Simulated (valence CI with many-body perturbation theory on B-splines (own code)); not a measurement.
The numbers below are computed, except where a source is named.
# A CI+MBPT run for Fl⁸¹⁺

The program does CI of the valence electrons with many-body perturbation theory for a frozen closed Dirac-Fock core.

Command, and the settings that its task file holds:

```sh
python run_cv.py task.json out
```

```
atom Fl  Z=114  mass_number=290  rms_radius_fm=6.1036
core [Ar] 3d10
valence 4s5
avg = 1
basis = S
breit = 1
cap = 10000
capref = 1200
cscale = 1
de = 0.0
dress = 0
eps = 2e-08
extrap = 1
h = 0.27
hh = 1
l2 = 3
lcore = 6
maxit = 60
n2 = 5
natural = 1
nlev = 21
nno = [3, 3, 3, 2, 1]
nroot = 26
nsp = [3, 3, 2, 1, 0]
pt2 = 1
qed = 1
rpa = 1
s1 = 1
s2 = 1
s3 = 1
screen = 1
tol = 2e-05
whole = 1
```

What became of the run, and why?

It gave no result: a shell was given more electrons than it holds. The program said: "a valence shell holds more than 4l+2 electrons".
